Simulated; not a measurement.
Program: an electronic-structure code.

Input file:

```yaml
crystal:
  periodic: [false, false, false]
  atoms:
    - { symbol: Si, position_ang: [0.021671, -0.158945, 0.052879] }
    - { symbol: "N", position_ang: [0.1286, -0.406461, 1.832131] }
    - { symbol: C, position_ang: [-1.162225, -0.450457, 2.554188] }
    - { symbol: H, position_ang: [-1.837995, -1.055954, 1.920729] }
    - { symbol: H, position_ang: [-1.069949, -0.941082, 3.487212] }
    - { symbol: H, position_ang: [-1.63401, 0.556253, 2.68042] }
    - { symbol: C, position_ang: [1.167779, 0.422809, 2.576329] }
    - { symbol: H, position_ang: [1.256837, 0.083666, 3.640883] }
    - { symbol: H, position_ang: [2.156705, 0.253606, 2.103456] }
    - { symbol: H, position_ang: [0.955551, 1.483607, 2.616946] }
    - { symbol: H, position_ang: [1.361939, -0.308346, -0.388881] }
    - { symbol: H, position_ang: [-0.542082, 1.215554, -0.326772] }
    - { symbol: "N", position_ang: [-1.131292, -1.379806, -0.470104] }
    - { symbol: H, position_ang: [-0.607613, -2.280035, -0.630698] }
    - { symbol: H, position_ang: [-1.45815, -1.11181, -1.427706] }
basis:
  gaussian: { orbitals: STO-3G }
hamiltonian:
  xc: pbe0
  dispersion: d4
md:
  timestep: 1.0
  n_steps: 25
  ensemble: npt_langevin
  temperature: 3000.0
  initial_velocities: maxwell_boltzmann
  seed: 687117
  pressure: 1.0
```

Run as:

```bash
$ dft run input.yaml --threads 1 --pin off --max-ram 2048MiB --backend cpu --events-out ev --progress --plain --runs-dir out
```

**Question.** Does this input run?

**Answer.** The input was rejected before any iteration.

```
Error: invalid value for `basis.gaussian`: such a run doesn't read md.pressure; remove what it names
```

Timing: the PBE0-D4/STO-3G dynamics run behind this (15 atoms in its input) lasted 0.03 s of wall time on one thread of Intel Xeon Platinum 8259CL (Skylake/Cascade Lake). The host was shared, and the program was a development build.
